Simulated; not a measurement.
U VI, configuration [Rn] 5f1. Calculated with a radial shooting solver on a logarithmic mesh with Libxc functionals: scalar-relativistic Kohn-Sham, SCAN, spin-polarised, spherical densities, finite nucleus; open shells are filled with parallel spins first (spin-orbit coupling, left out, can overturn this in heavy ions); meta-GGA in the generalised Kohn-Sham scheme; Fermi nuclear charge, rms radius 5.8571 fm.

Normalised radial functions P(r) = r R(r), r in bohr:

r            5d up  6s down
0.0006303   0.0000   0.0506
0.0007279   0.0000   0.0558
0.0008474   0.0000   0.0616
0.0009786   0.0000   0.0676
0.00113     0.0000   0.0739
0.001305    0.0001   0.0806
0.001507    0.0001   0.0876
0.001755    0.0001   0.0952
0.002027    0.0002   0.1025
0.002341    0.0002   0.1097
0.002703    0.0004   0.1166
0.003122    0.0005   0.1230
0.003605    0.0008   0.1284
0.004197    0.0011   0.1326
0.004847    0.0017   0.1346
0.005598    0.0024   0.1341
0.006465    0.0035   0.1303
0.007466    0.0051   0.1225
0.008692    0.0076   0.1090
0.01004     0.0109   0.0905
0.01159     0.0157   0.0660
0.01339     0.0223   0.0353
0.01546     0.0316  -0.0013
0.018       0.0451  -0.0449
0.02079     0.0626  -0.0888
0.02401     0.0858  -0.1317
0.02773     0.1161  -0.1688
0.03202     0.1543  -0.1943
0.03728     0.2039  -0.2015
0.04305     0.2593  -0.1834
0.04972     0.3205  -0.1371
0.05742     0.3832  -0.0628
0.06632     0.4398   0.0333
0.07659     0.4791   0.1369
0.08916     0.4866   0.2314
0.103       0.4465   0.2809
0.1189      0.3487   0.2681
0.1373      0.1888   0.1818
0.1586     -0.0247   0.0304
0.1846     -0.2801  -0.1637
0.2132     -0.5042  -0.3221
0.2463     -0.6583  -0.3955
0.2844     -0.6926  -0.3416
0.3285     -0.5753  -0.1568
0.3824     -0.2888   0.1296
0.4416      0.0990   0.4000
0.51        0.5218   0.5629
0.589       0.8975   0.5450
0.6802      1.1580   0.3290
0.7919      1.2523  -0.0497
0.9145      1.1777  -0.4566
1.056       0.9887  -0.8032
1.22        0.7451  -0.9925
1.409       0.5007  -1.0103
1.627       0.3003  -0.8859
1.894       0.1555  -0.6635
2.187       0.0728  -0.4383
2.526       0.0283  -0.2505
2.917       0.0095  -0.1210
3.369       0.0025  -0.0488
3.922       0.0005  -0.0149
4.53        0.0001  -0.0038
5.231       0.0000  -0.0008

5d up: eigenvalue -155.94 eV, 2 radial nodes at r = 0.156, 0.427 bohr, <r> = 0.875 bohr, 90 % of the charge inside 1.27 bohr. 6s down: eigenvalue -99.529 eV, 5 radial nodes at r = 0.0154, 0.0632, 0.163, 0.358, 0.778 bohr, <r> = 1.43 bohr, 90 % of the charge inside 2.01 bohr.

Empty levels of this run are not shown, since the potential may be unsettled where no density lies.

The run behind this needed 0.32 s of wall time on one thread (processor not recorded).
